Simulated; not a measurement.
## Four-centre ligand exchange

Start structure (GaH$_{3}$Cl$_{2}$O, closed shell), relaxed at PBE0-D4/def2-TZVP:

```
7
angstrom
Ga 0.5283 -0.4921 -0.5530
H 1.5580 0.5020 -1.1558
Cl -0.8209 -1.6069 -1.7980
Cl 0.9628 -1.4832 1.3377
H -0.4989 1.7459 0.4730
O -0.8202 0.8404 0.3986
H -0.9092 0.4936 1.2973
```

The step: GaHCl₂ ([Cl][GaH][Cl]) + H₂O → GaHCl₂O ([OH][Ga]([Cl])[Cl]) + H₂; bonds formed: H2–H5; dative contacts that become bonds: Ga1–O6; bonds broken: Ga1–H2, H5–O6. Program: an electronic-structure code. Basis: def2-TZVPP and def2-QZVPP. Cores are frozen in the correlated methods. Filled d shells of the heavier atoms are correlated. The def2 sets are not built for correlating such inner shells, so the correlated values are less sure here. Extrapolation: Hartree–Fock as exp(−7.88 √X), correlation as X^−2.97. Energies below are by CCSD(T) at an estimated basis limit (MP2 extrapolated from triple and quadruple zeta, plus CCSD(T) − MP2 in triple zeta).

Problem. What are the electronic barrier and the energy of the step, from the start structure to the end structure? (To be estimated.)

Solution. By the calculation: Barrier 1.490 eV; step energy 0.412 eV (uphill); reverse barrier, their difference, 1.077 eV. Barrier and step energy count from the start structure, the reverse barrier from the end structure.

The saddle point: One imaginary mode of 1282i cm⁻¹.
| pair | start (Å) | saddle (Å) | end (Å) |
| --- | --- | --- | --- |
| Ga1–O6 | 2.12 | 1.91 | 1.77 |
| H2–H5 | 2.90 | 1.00 | 0.75 |
| Ga1–H2 | 1.55 | 1.81 | 2.65 |
| H5–O6 | 0.96 | 1.32 | 2.91 |

Zero-point energy (harmonic, PBE0-D4): ZPE is 0.941 eV at the start and 0.823 eV at the saddle, so the barrier goes from 1.490 to 1.371 eV.

No T1 diagnostic of these runs exceeds 0.012.

The step is the kind of ligand exchange by which a precursor binds to a hydroxyl group, or is hydrolysed, in atomic layer deposition of oxides.

Labels in which every atom is bracketed show which atoms are joined, not bond orders.

For scale, one of the runs: CCSD(T)/def2-TZVPP, 205 basis functions, launched by `dft run in.yaml --threads 4 --pin off --events-out ev --progress --plain --max-ram 9574MiB`. Time: 62 s of wall clock on 4 CPU threads of an Arm Neoverse V2; the host was shared. Peak host memory: 2.6 GiB.
